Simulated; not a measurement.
An input meant for Be(vinyl)2 (C4H6Be) (charge 0, singlet; atoms displaced at random, 0.08 Å in each coordinate).

```yaml
crystal:
  periodic: [false, false, false]
  atoms:
    - {symbol: Be, position_ang: [0.524549, -0.845822, -0.030151]}
    - {symbol: C, position_ang: [0.351400, -0.800599, 3.134904]}
    - {symbol: C, position_ang: [-1.756742, -0.393139, 4.239599]}
    - {symbol: H, position_ang: [2.281667, -0.932560, 4.305302]}
    - {symbol: H, position_ang: [-3.519701, -0.328737, 3.863192]}
    - {symbol: H, position_ang: [-1.646365, -0.258403, 6.453709]}
    - {symbol: C, position_ang: [0.436291, -0.784108, -3.501236]}
    - {symbol: C, position_ang: [0.646141, 1.550371, -4.429168]}
    - {symbol: H, position_ang: [0.344112, -2.471090, -4.423662]}
    - {symbol: H, position_ang: [0.952779, 3.310285, -3.373806]}
    - {symbol: H, position_ang: [0.802860, 1.447026, -6.534560]}
basis:
  gaussian: {orbitals: def2-mTZVPP, final_grid: {core_spheres: 20, valence_spheres: 16, degree: 47}}
hamiltonian: {xc: {name: CAM-B3LYP}, dispersion: d3bjatm}
output: {forces: true}
```

```sh
$ dft run in.yaml --threads 2 --pin off --events-out ev --progress --plain --max-ram 4352MiB
```

Output, abridged:

```
Functional definition: CAM-B3LYP
1123 factors; integrals over basis functions are off by at most 1.1e-3 eV
336 factors; integrals over basis functions are off by at most 3.1e-5 eV
mean field evaluation 1: about -4592.1463 eV, gradient 3.1e1 eV
mean field evaluation 2: about -4239.6512 eV, gradient 2.0e2 eV
mean field evaluation 4: about -4575.2402 eV, gradient 7.1e1 eV
mean field evaluation 8: about -4598.7747 eV, gradient 7.6e-1 eV
mean field evaluation 16: about -4598.8341 eV, gradient 5.2e-5 eV
mean field evaluation 32: about -4597.7883 eV, gradient 9.4e0 eV
mean field -4598.83412608 eV, -169.0040369317 hartree, gradient 1.2e-5 eV, S^2 0.000000; 4 other end points of the search recorded, 0 dependent functions left out
reference -4598.83432214 eV, -169.0040441368 hartree; 17, 17 occupied and 100, 100 virtual orbitals, 1123 factors
Total energy: -4599.00092390 eV, -169.0101666384 hartree
Atom 0 at     0.524549    -0.845822    -0.030151 Å, force    -0.120833     0.180420     0.135206 eV/Å
Atom 1 at     0.351400    -0.800599     3.134904 Å, force     0.639414    -0.934504     1.078949 eV/Å
Atom 2 at    -1.756742    -0.393139     4.239599 Å, force    -1.753175     1.190370     1.491748 eV/Å
Atom 3 at     2.281667    -0.932560     4.305302 Å, force    -2.389765     0.440235    -1.359416 eV/Å
Atom 4 at    -3.519701    -0.328737     3.863192 Å, force     3.825301    -0.544151     0.879971 eV/Å
Atom 5 at    -1.646365    -0.258403     6.453709 Å, force    -0.324681    -0.367703    -2.994032 eV/Å
Atom 6 at     0.436291    -0.784108    -3.501236 Å, force     0.569594    -2.238771    -0.925631 eV/Å
Atom 7 at     0.646141     1.550371    -4.429168 Å, force    -0.513209     0.999715    -1.236377 eV/Å
Atom 8 at     0.344112    -2.471090    -4.423662 Å, force     0.014495     3.202133     1.587366 eV/Å
Atom 9 at     0.952779     3.310285    -3.373806 Å, force    -0.036788    -2.395974    -1.725499 eV/Å
Atom 10 at     0.802860     1.447026    -6.534560 Å, force     0.089648     0.468230     3.067714 eV/Å
Dipole moment:    -0.117571    -0.119402    -0.233498 e Å
```

(1) Something in this input is off. What?

Answers

(1) The coordinates are in bohr but typed as ångström. The calculation finished and met its thresholds. The result belongs to that input, not to the species as meant.

Timing: the run behind this (11 atoms in its input) took 11 s of wall time on 2 threads of Arm Neoverse N1. The host was shared, so the time is rough. The program was a development build.
